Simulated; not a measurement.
The radon ion Rn2+, 84 electrons, occupied as [Hg] 6p4. Calculated with a radial shooting solver on a logarithmic mesh with Libxc functionals: scalar-relativistic Kohn-Sham, PBEsol, spin-polarised, spherical densities, point nucleus; open shells are filled with parallel spins first (spin-orbit coupling, left out, can overturn this in heavy ions); hard spherical wall at 4 bohr. Some entries of the table are withheld. Estimate them.

| orbital | occ. | eigenvalue (eV) | r(max) (bohr) | <r^2> (bohr^2) |
|---|---|---|---|---|
| 1s up | 1 | -98636.83 | 0.009118 | 0.0003149 |
| 1s down | 1 | -98636.77 | 0.009118 | 0.0003149 |
| 2s up | 1 | -17975.35 | 0.05340 | 0.004749 |
| 2s down | 1 | -17975.33 | 0.05340 | 0.004749 |
| 2p up | 3 | -15239.85 | 0.04491 | 0.004120 |
| 2p down | 3 | -15239.81 | 0.04491 | 0.004120 |
| 3s up | 1 | -4421.042 | 0.1507 | 0.03047 |
| 3s down | 1 | -4421.006 | 0.1507 | 0.03047 |
| 3p up | 3 | -3647.952 | 0.1519 | 0.03197 |
| 3p down | 3 | -3647.912 | 0.1519 | 0.03197 |
| 3d up | 5 | -2908.740 | 0.1239 | 0.02652 |
| 3d down | 5 | -2908.703 | 0.1239 | 0.02652 |
| 4s up | 1 | -1066.502 | 0.3374 | 0.1435 |
| 4s down | 1 | -1066.444 | 0.3374 | 0.1435 |
| 4p up | 3 | -813.4884 | 0.3578 | 0.1655 |
| 4p down | 3 | -813.4260 | 0.3578 | 0.1655 |
| 4d up | 5 | -536.0902 | 0.3622 | 0.1833 |
| 4d down | 5 | -536.0206 | 0.3622 | 0.1833 |
| 4f up | 7 | -233.6712 | 0.3206 | 0.1964 |
| 4f down | 7 | -233.5950 | 0.3206 | 0.1963 |
| 5s up | 1 | -218.6829 | 0.7193 | 0.6607 |
| 5s down | 1 | -218.5232 | 0.7193 | 0.6607 |
| 5p up | 3 | -144.7864 | 0.8006 | 0.8532 |
| 5p down | 3 | -144.6255 | 0.8007 | 0.8519 |
| 5d up | 5 | -63.3984 | 0.9357 | 1.331 |
| 5d down | 5 | -63.0743 | 0.9351 | 1.317 |
| 6s up | 1 | -38.9238 | 1.638 | 3.526 |
| 6s down | 1 | -37.5163 | 1.625 | 3.489 |
| 6p up | 3 | -22.6897 | 1.963 | 4.677 |
| 6p down | 1 | -21.0418 | 1.953 | 4.666 |
| 6d up | 0 | -3.0559 | 2.458 | 6.125 |
| 6d down | 0 | -1.4591 | 2.465 | 6.161 |
| 5f up | 0 | -1.1880 | 1.794 | (1) |
| 5f down | 0 | 0.1604 | 1.722 | (2) |
| 7s up | 0 | 5.6763 | 2.905 | 6.881 |
| 7s down | 0 | 6.8104 | 2.910 | 6.926 |

Answer. 
(1) 5f up <r^2> (bohr^2): 4.286
(2) 5f down <r^2> (bohr^2): 4.209

Time and hardware: the calculation behind this took 0.32 s of wall time on one thread (processor not recorded).
